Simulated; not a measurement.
Isomers of C3H6GeO, relaxed with PBE0-D4/def2-TZVP; electronic energies, one conformer each and not always the lowest. Functionals use def2-TZVPP; CBS adds triple-zeta CCSD(T) − MP2 to the MP2 limit of def2-TZVPP and def2-QZVPP.

Outer-core shells of Ge are correlated without core-valence functions. Scalar relativity is left out up to krypton. Spin–orbit coupling is left out.

**Question.** Order them by energy at frozen-core CCSD(T)/CBS, lowest first. (Best estimate.)
A. `C=[C]([GeH3])C=O`
B. `[CH3][GeH]1[CH]=[C]1O`
C. `CC#[C][GeH2][OH]`
D. `CO[C]1=[CH][GeH2]1`
E. `C#C[CH](O)[GeH3]`
F. `C#C[O][GeH2][CH3]`
G. `CC#C[O][GeH3]`

**Answer.** C (0.0 kcal/mol), A (8.9 kcal/mol), F (20.7 kcal/mol), G (28.5 kcal/mol), B (30.9 kcal/mol), E (40.0 kcal/mol), D (48.8 kcal/mol).

**Question.** How do B3LYP, r2SCAN-D4, B2PLYP, PBE-D4 place them (kcal/mol, against `CC#[C][GeH2][OH]`)? (Estimate.)

**Answer.** Computed: 
| isomer | B3LYP | r2SCAN-D4 | B2PLYP | PBE-D4 |
| --- | --- | --- | --- | --- |
| `C=[C]([GeH3])C=O` | 6.4 | 5.4 | 8.7 | 2.7 |
| `C#C[O][GeH2][CH3]` | 18.5 | 18.2 | 19.8 | 17.0 |
| `[CH3][GeH]1[CH]=[C]1O` | 31.9 | 27.1 | 33.3 | 23.0 |
| `C#C[CH](O)[GeH3]` | 39.7 | 39.4 | 41.2 | 36.4 |
| `CC#C[O][GeH3]` | 23.8 | 24.9 | 26.2 | 22.7 |
| `CO[C]1=[CH][GeH2]1` | 47.8 | 43.9 | 50.0 | 39.7 |

B3LYP here is the variant with VWN-RPA as its local correlation; programs differ in this.

Wall times of runs on species here (11 atoms): PBE-D4/def2-TZVPP single point (7 runs), 1.9 to 2.8 s each; r2SCAN-D4/def2-TZVPP single point (7 runs), 3 to 6 s each; PBE0-D4/def2-TZVP relaxation (7 runs), 19 to 44 s each; CCSD(T)/def2-TZVPP single point (7 runs), 2.4 to 4.5 min each. They ran on 4 threads of various Arm Neoverse and Intel Xeon processors. The hosts were shared, and the program was a development build.
